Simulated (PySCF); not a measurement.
From orbital energies to the Hartree-Fock energy

System: protonated acetone, (CH$_{3}$)$_{2}$COH$^{+}$ (C$_{3}$H$_{7}$O, charge +1), singlet, at a GFN2-xTB geometry. Level: HF/STO-3G (PySCF). Sums are taken with unrounded values, so a last digit can differ.

Occupied orbital energies (Eh, each doubly occupied): -20.71788, -11.50949, -11.31155, -11.29953, -1.71294, -1.29578, -1.18834, -1.05971, -0.92133, -0.87676, -0.86168, -0.77158, -0.75321, -0.74903, -0.73412, -0.71878. One-electron energy -505.33103 Eh, nuclear repulsion 129.22278 Eh.

Problem. Work out the total energy, and say why twice the sum of orbital energies isn't the electronic energy.

Solution. Twice the sum of the occupied levels is -132.96342 Eh. It holds the one-electron energy once and the electron-electron energy twice, since each pair is counted from both sides: 2Σε = E1 + 2 E2. So E2 = (-132.96342 - (-505.33103))/2 = 186.18381 Eh, and E = E1 + E2 + E_nuc = -189.92444 Eh. PySCF's converged energy is -189.92444 Eh.
